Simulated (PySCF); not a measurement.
One of the candidates below gave these computed data.

| technique | computed result |
| --- | --- |
| UV, strongest line | among the 8 lowest singlet transitions: S8 at 6.08 eV (204 nm, f = 0.027) [TDDFT B3LYP/def2-SVPD] |
| Triplet | lowest triplet excitation (Tamm–Dancoff): 4.74 eV [TDA B3LYP/def2-SVPD] |
| Rotational structure | rotational constants A, B, C: 2.540, 0.492, 0.477 GHz [GFN2-xTB] |
| NMR, other nuclei | isotropic shieldings of nuclei other than C and H, by class: 370 (1 Si), 441 (1 Si), 466 (1 Si), 646 (1 P), 714 (1 S) ppm [GIAO PBE0/pcSseg-1] |
| UV, first state | lowest singlet excitation: 4.99 eV (249 nm, f = 0.014) [TDDFT B3LYP/def2-SVPD] |
| Polarisability | 149.7 au [B3LYP/def2-SVPD] |
| 13C NMR | chemical shifts (computed TMS as zero) by class: 14.5 (1 C) ppm [GIAO PBE0/pcSseg-1] |

The electronic properties come from PySCF, for the isolated species, density fitting. Levels stand in brackets. The structure is a single GFN2-xTB conformer in the gas phase; no vibrational or solvent corrections. NMR values are class means; diastereotopic atoms form classes of their own.

Question: Which candidate is it?
A. `C/C([SiH3])=P\C1CC1`
B. `CS[Si@@H]([SiH3])[SiH2]P`
C. `CS[SiH2]P[SiH2][SiH3]`
D. `CC1=CC[Si@@H](P)C1`

Answer: C. It is `CS[SiH2]P[SiH2][SiH3]`. Numbering: `[CH3:1][S:2][SiH2:3][PH:4][SiH2:5][SiH3:6]`. The one carbon: S-methyl carbon [C1] (14.5 ppm). The other shieldings belong to: 370 ppm, SiH2 silicon [Si3]; 441 ppm, SiH2 silicon [Si5]; 466 ppm, SiH3 silicon [Si6]; 646 ppm, three-coordinate phosphorus [P4]; 714 ppm, sulfur bonded to C and Si [S2]. S1 is mainly HOMO→LUMO (weight 0.88); the largest Löwdin shares of the orbital it empties are 0.64 on the sulfur bonded to C and Si, 0.09 on the S-methyl carbon, 0.09 on an SiH2 silicon and 0.08 on the three-coordinate phosphorus, of the orbital it fills 0.21 on an SiH2 silicon, 0.17 on an SiH2 silicon, 0.15 on the sulfur bonded to C and Si and 0.10 on the three-coordinate phosphorus. The optimised geometry has point group C1 and is an asymmetric top.

The others, at the same levels:
- `CS[Si@@H]([SiH3])[SiH2]P` fails: its computed 13C shifts are 19.4 (1 C) ppm, lowest singlet excitation is 4.47 eV (277 nm, f = 0.001) (against 4.99 eV) and lowest triplet excitation (Tamm–Dancoff) is 4.24 eV (against 4.74 eV).
- `CC1=CC[Si@@H](P)C1` fails: it has 5 carbons where the 13C data count 1; its computed 13C shifts are 147.1 (1 C), 132.6 (1 C), 25.9 (1 C), 24.7 (1 C), 22.4 (1 C) ppm, rotational constant A is 3.642 GHz (against 2.540 GHz) and smallest rotational constant is 0.882 GHz (against 0.477 GHz).
- `C/C([SiH3])=P\C1CC1` fails: it has 5 carbons where the 13C data count 1; its computed 13C shifts are 219.0 (1 C), 27.3 (1 C), 18.4 (1 C), 7.2 (2 C) ppm, rotational constant A is 4.315 GHz (against 2.540 GHz) and smallest rotational constant is 0.801 GHz (against 0.477 GHz).

Each candidate is one conformer, not necessarily the lowest. Dipoles, sizes and rotational constants follow the conformer. The torsions of the flexible species, by atom-mapped SMILES:
- `[CH3:1][S:2][SiH2:3][PH:4][SiH2:5][SiH3:6]`: C1–S2–Si3–P4 43°, S2–Si3–P4–Si5 170°, Si3–P4–Si5–Si6 78°
- `[CH3:1][S:2][Si@@H:3]([SiH3:4])[SiH2:5][PH2:6]`: C1–S2–Si3–Si4 57°, S2–Si3–Si5–P6 -174°, H–P6–Si5–Si3 176°, H–P6–Si5–Si3 83°
- `[CH3:1]/[C:2]([SiH3:3])=[P:4]\[CH:5]1[CH2:6][CH2:7]1`: C2–P4–C5–C6 89°

The conformers of `CC1=CC[Si@@H](P)C1` aren't listed.

Cost: 8 timed runs behind this (inputs of 17 to 18 atoms) took 51 s to 1.7 min of wall time each (median 58 s), on one thread of Arm Neoverse N1 or Arm Neoverse V2. Among them: PBE0/pcSseg-1 NMR shielding (4 runs, 17 to 18 atoms), 51 to 59 s each; TDDFT B3LYP/def2-SVPD (2 runs, 17 atoms), 78 to 95 s each. This isn't a like-for-like benchmark. The hosts were shared with other jobs, which can slow a run.
